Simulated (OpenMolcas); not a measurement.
**Multiplet structure of Rn6+**

```yaml
Program: OpenMolcas
Method: "SS-CASPT2, IPEA 0.25 Eh, imaginary shift 0.1 Eh (closed shells correlated: 5d)"
Basis: ANO-RCC-VQZP [9s8p6d4f3g]
Scalar_Hamiltonian: DKH2, point nucleus
Active_space: 2 electrons in 4 orbitals (6s 6p)
State_averaging: 2S+1 = 3 even, 3 roots; 2S+1 = 1 even, 7 roots; 2S+1 = 3 odd, 3 roots; 2S+1 = 1 odd, 3 roots
Spin-orbit_coupling: state interaction with AMFI integrals over the reference wave functions, term energies averaged over their components
```

With spin-orbit coupling, above the lowest level:

```tsv
Configuration	Term	J	E (cm⁻¹)	g	Term weight %	Second
6s²	¹S	0	0.0		100	
6s 6p	³P°	0	107980		100	
6s 6p	³P°	1	114700	1.437	87	13 ¹P°
6s 6p	³P°	2	149560	1.501	100	
6s 6p	¹P°	1	170070	1.065	87	13 ³P°
6p²	³P	0	247040		78	21 ¹S
6p²	³P	1	280080	1.501	100	
6p²	¹D	2	281220	1.178	64	36 ³P
6p²	³P	2	320940	1.323	64	36 ¹D
6p²	¹S	0	338930		79	21 ³P
```

Spin-orbit coupling puts the lowest level 80.4 cm⁻¹ below the lowest spin-free term.

CASPT2 does not keep the components of a term degenerate, so their means are used; among the terms shown or strongly mixed into the levels shown the widest spread is 840 cm-1 (6p² ¹D). Over all roots computed the reference weight is 0.88 to 0.95; the roots of lowest weight are the least certain, and an intruder state may touch them. The ¹D term of p² mixes with s d, which this space lacks. Spin-orbit splittings of 6p shells tend to come out small when the coupling is added on scalar orbitals. Only configurations of the active space appear.

The term weight is that of the spin-free term in the level, not the purity of its configuration. ° marks odd parity.

Run time: the OpenMolcas run behind this took 6.1 s (wall time) on one thread (processor not recorded).
